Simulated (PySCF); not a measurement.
Match the calculated data to a structure.

All candidates are C2H5FO2Si.

- Rotational structure: rotational constants A, B, C: 10.342, 1.087, 1.023 GHz [GFN2-xTB]
- UV, first state: lowest singlet excitation: 5.91 eV (210 nm, f = 0.049) [TDDFT PBE0/def2-SVPD]
- Dipole: 1.89 D [PBE0/def2-SVPD]
- UV, strongest line: among the 6 lowest singlet transitions: S4 at 6.85 eV (181 nm, f = 0.243) [TDDFT PBE0/def2-SVPD]
- 13C NMR: chemical shifts (computed TMS as zero) by class: 154.3 (1 C), 138.2 (1 C) ppm [GIAO PBE0/pcSseg-1]
- 1H NMR: chemical shifts (computed TMS as zero) by class: 7.45 (1 H), 7.34 (1 H), 4.72 (2 H), 2.20 (1 H) ppm [GIAO PBE0/pcSseg-1]

Gas-phase values; electronic properties from PySCF, density fitting. Levels stand in brackets. Isolated species at its GFN2-xTB geometry (one conformer only). Each NMR value is the plain mean over a class of atoms that symmetry, rotation or inversion makes alike.

Question: Which candidate is it?
A. `O=CO[SiH2]CF`
B. `COC(=O)[SiH2]F`
C. `CO[Si@@H](F)C=O`
D. `O[SiH2]O/C=C/F`

Answer: D. It is `O[SiH2]O/C=C/F`. Numbering: `[OH:1][SiH2:2][O:3]/[CH:4]=[CH:5]/[F:6]`. Its formula, C2H5FO2Si, gives 1 degree of unsaturation: 0 rings and 1 π bond in the structure found. 2 carbons fall into 2 classes; from least to most shielded: vinylic C–F carbon [C5] (154.3 ppm), vinylic carbon bearing oxygen [C4] (138.2 ppm). Hydrogen classes from least to most shielded: 1 H on a vinylic C–F carbon, C5 (7.45 ppm), 1 H on a vinylic carbon bearing oxygen, C4 (7.34 ppm), 2 H on an oxygen-bound silicon, Si2 (4.72 ppm), 1 H on a silanol oxygen, O1 (2.20 ppm). The optimised geometry has point group C1 and is an asymmetric top.

The others, at the same levels:
- `O=CO[SiH2]CF` fails: its computed 13C shifts are 164.8 (1 C), 76.8 (1 C) ppm, 1H shifts are 8.00 (1 H), 5.21 (2 H), 5.19 (2 H) ppm and rotational constant A is 12.102 GHz (against 10.342 GHz).
- `COC(=O)[SiH2]F` fails: its computed 13C shifts are 185.4 (1 C), 52.8 (1 C) ppm, 1H shifts are 5.06 (2 H), 4.00 (3 H) ppm and rotational constant A is 5.395 GHz (against 10.342 GHz).
- `CO[Si@@H](F)C=O` fails: its computed 13C shifts are 241.6 (1 C), 53.7 (1 C) ppm, 1H shifts are 11.66 (1 H), 4.39 (1 H), 4.18 (3 H) ppm and rotational constant A is 5.321 GHz (against 10.342 GHz).

Each candidate is one conformer, not necessarily the lowest. The conformers computed, where there is a choice (atom-mapped SMILES and torsion angles):
- `[OH:1][SiH2:2][O:3]/[CH:4]=[CH:5]/[F:6]`: O1–Si2–O3–C4 60°, Si2–O3–C4–C5 -179°, H–O1–Si2–O3 57°
- `[O:1]=[CH:2][O:3][SiH2:4][CH2:5][F:6]`: O1–C2–O3–Si4 0°, C2–O3–Si4–C5 180°, O3–Si4–C5–F6 180°
- `[CH3:1][O:2][C:3](=[O:4])[SiH2:5][F:6]`: C1–O2–C3–O4 1°, O2–C3–Si5–F6 47°
- `[CH3:1][O:2][Si@@H:3]([F:4])[CH:5]=[O:6]`: C1–O2–Si3–F4 57°, O2–Si3–C5–O6 157°

Cost: 8 timed runs behind this (inputs of 11 atoms) took 13 to 34 s of wall time each (median 22 s), on one thread of Arm Neoverse N1 or Arm Neoverse V2 (where recorded). Among them: PBE0/pcSseg-1 NMR shielding (4 runs), 13 to 20 s each; TDDFT PBE0/def2-SVPD, 29 s. Each time covers all that its run computed. Some hosts were shared with other jobs.
